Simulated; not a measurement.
One change: `CB(O)F` becomes `CB(O)[SiH2]I`.

PBE0-D4/def2-TZVP geometries, multiplicity 1. Each molecule was computed in one conformer, which needn't be the lowest.

Elements past krypton have def2 core potentials.  Spin–orbit coupling is left out; it splits and shifts lone-pair levels of the heavy atoms by tenths of an eV.

```csv
property,`CB(O)F`
HOMO energy (PBE/def2-TZVPP) / eV,-8.26
HOMO–LUMO gap (PBE/def2-TZVPP) / eV,8.21
LUMO energy (PBE0/def2-TZVPP) / eV,0.76
LUMO energy (B3LYP/def2-TZVPP) / eV,0.37
LUMO energy (ωB97M-V/def2-TZVPP) / eV,2.01
HOMO–LUMO gap (B3LYP/def2-TZVPP) / eV,10.04
```

Question: What does the change do to each property? (An estimate is asked.)

Answer: Computed: 
| property | `CB(O)[SiH2]I` | shift |
| --- | --- | --- |
| HOMO energy (PBE/def2-TZVPP) / eV | -6.13 | 2.13 |
| HOMO–LUMO gap (PBE/def2-TZVPP) / eV | 3.82 | -4.39 |
| LUMO energy (PBE0/def2-TZVPP) / eV | -1.46 | -2.22 |
| LUMO energy (B3LYP/def2-TZVPP) / eV | -1.63 | -2.00 |
| LUMO energy (ωB97M-V/def2-TZVPP) / eV | 0.39 | -1.62 |
| HOMO–LUMO gap (B3LYP/def2-TZVPP) / eV | 5.42 | -4.62 |

With PBE0 the HOMO rises by 2.62 eV and the LUMO falls by 2.22 eV, so the gap narrows by about 4.84 eV. PBE moves the HOMO by 2.13 eV and ωB97M-V by 2.92 eV.

B3LYP here is the variant with VWN-RPA as its local correlation; programs differ in this.

Positive LUMOs are unbound, so they and the gaps depend on the basis.

Wall-clock times of runs on species here (8 to 11 atoms): PBE0-D4/def2-TZVPP single point (2 runs), 1.9 to 3.5 s each on 2 to 4 threads; PBE0-D4/def2-TZVP vibrational analysis, 2.2 min on 2 threads. The processor was Intel Xeon Platinum 8559C (where recorded). Some hosts were shared, so the times are rough. The program was a development build.
